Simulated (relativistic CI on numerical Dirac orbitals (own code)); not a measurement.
Electric-dipole lines of Rf XCIX

Method of calculation: Dirac-Coulomb-Breit CI, KLI orbitals optimised for each configuration, model QED (radiative potential, 1s self-energy scaled to tabulated hydrogen-like ionisation energies), unscaled Slater integrals (own radial code, finite nucleus).

CI space (outside the closed core 1s2): 2s2 2p2, 2s 2p3, 2p4, 2s2 2p 3s, 2s2 2p 3p, 2s2 2p 3d, 2p3 3s, 2p3 3p, 2p3 3d, 2s 2p2 3s, 2s 2p2 3p, 2s2 2p 4s, 2s 2p2 3d, 2s2 2p 4p, 2s2 2p 4d, 2s2 2p 4f, 2s2 3s2, 2s2 3s 3p, 2s2 3s 3d, 2s2 2p 5s, 2s2 3p2, 2s2 2p 5p, 2s2 2p 5d, 2s2 2p 5f, 2s2 2p 5g, 2s2 3p 3d, 2s 2p2 4s, 2s 2p 3s2, 2s2 3d2, 2s 2p2 4p, 2s 2p2 4d, 2s 2p 3s 3p, 2s 2p2 4f, 2s 2p 3s 3d, 2s 2p 3p2, 2s 2p 3p 3d. Levels of other configurations are missing.

```
λ vac (nm)                 Lower                  Upper   A (s⁻¹)        gf  Branching (%)
   0.04555      2s2 2p2 1D_2 [3]   2s2 2p 3d 3F°_3 [96]  7.01e+15  1.53e+00           95.2
   0.04576      2s2 2p2 3P_0 [1]   2s2 2p 3d 3D°_1 [31]  9.12e+15  8.59e-01           89.2
   0.04576      2s 2p3 3P°_2 [4]   2s 2p2 3d 3D_2 [116]  7.49e+15  1.18e+00           85.0
   0.04578      2s 2p3 1P°_1 [5]   2s 2p2 3d 3F_2 [131]  9.05e+15  1.42e+00           89.8
   0.04578      2s 2p3 3P°_2 [4]   2s 2p2 3d 3D_3 [114]  7.67e+15  1.69e+00           92.3
   0.06151      2s2 2p2 3P_2 [6]  2s2 2p 3d 3D°_3 [125]  1.02e+16  4.03e+00           99.7
   0.06157      2s2 2p2 3P_2 [6]  2s2 2p 3d 1D°_2 [124]  4.34e+15  1.23e+00           99.0
   0.06170      2s2 2p2 3P_1 [2]   2s2 2p 3d 3P°_2 [35]  5.51e+15  1.57e+00           89.8
   0.06171      2s 2p3 5S°_2 [8]   2s 2p2 3d 3F_3 [136]  8.04e+15  3.21e+00           95.6
   0.06172      2s 2p3 5S°_2 [8]   2s 2p2 3d 3P_2 [134]  4.21e+15  1.20e+00           77.3
   0.06172      2s 2p3 3D°_3 [9]   2s 2p2 3d 3F_4 [139]  7.96e+15  4.09e+00           99.1
   0.06174      2s 2p3 3D°_3 [9]   2s 2p2 3d 3D_3 [138]  4.50e+15  1.80e+00           77.6
   0.06174      2s2 2p2 1D_2 [3]   2s2 2p 3d 3F°_3 [34]  6.28e+15  2.51e+00           99.9
   0.06176      2s2 2p2 1S_0 [7]  2s2 2p 3d 1P°_1 [128]  6.22e+15  1.07e+00           90.9
   0.06180     2s 2p3 3S°_1 [11]   2s 2p2 3d 3P_2 [151]  7.81e+15  2.23e+00           82.4
   0.06182     2s 2p3 1D°_2 [12]   2s 2p2 3d 1F_3 [149]  8.68e+15  3.48e+00           93.1
   0.06182      2s 2p3 3P°_2 [4]    2s 2p2 3d 3D_3 [38]  6.28e+15  2.52e+00           99.9
   0.06197         2p4 3P_2 [14]     2p3 3d 3D°_3 [159]  1.01e+16  4.08e+00           95.2
   0.06220      2s 2p3 1P°_1 [5]    2s 2p2 3d 3D_2 [39]  5.64e+15  1.63e+00           88.6
   0.15124      2s2 2p2 3P_1 [2]      2s 2p3 3S°_1 [11]  6.85e+14  7.05e-01           90.0
   0.15147      2s2 2p2 1D_2 [3]      2s 2p3 1D°_2 [12]  6.96e+14  1.20e+00           92.1
   0.17501  2s2 2p 3d 3F°_2 [30]    2s2 2p 4f 3G_3 [79]  1.29e+15  4.15e+00           92.0
   0.17543   2s 2p2 3d 3D_2 [37]   2s 2p2 4f 3F°_3 [92]  1.29e+15  4.16e+00           90.5
   0.18568   2s 2p2 3d 3D_3 [38]   2s 2p2 4f 3F°_4 [99]  1.31e+15  6.09e+00           95.5
   0.18568  2s2 2p 3d 3F°_3 [34]    2s2 2p 4f 3G_4 [81]  1.30e+15  6.05e+00           95.5
   0.18571  2s2 2p 3d 3P°_2 [35]    2s2 2p 4f 3D_3 [82]  1.19e+15  4.32e+00           87.4
   0.18626   2s 2p2 3d 3D_2 [39]  2s 2p2 4f 3F°_3 [100]  1.25e+15  4.56e+00           90.8
   0.39859   2s2 2p 4f 3G_3 [79]  2s2 2p 5g 3H°_4 [175]  4.05e+14  8.68e+00           93.9
   0.40739   2s2 2p 4f 3G_4 [81]  2s2 2p 5g 3H°_5 [177]  4.07e+14  1.12e+01           97.3
   0.40740   2s2 2p 4f 3D_3 [82]  2s2 2p 5g 3F°_4 [178]  3.96e+14  8.88e+00           94.5
```

Terms are leading LS components. Brackets give the number of a level in order of energy, since labels repeat. The list gives strong lines, with weight on those to low levels, without lines whose two gauges differ by over a factor of 2.5, among the lowest 322 of 791 levels, so that lines to higher ones, which can be the strongest, are missing. Levels whose partners in the same complex of configurations lie outside the list can be far off, and so can their lines. Rates are taken at the computed energies, electric ones in the length gauge.

At this charge energies of transitions that change n are usually good to better than 1 %, and those within a shell (Δn = 0) to a few per cent.

LS names give the leading component of a level, which can be under half, so a name can repeat, a term be missing and a line seem to break the LS rules.

Time and hardware: the run behind this took 7.6 s on one thread (processor not recorded).
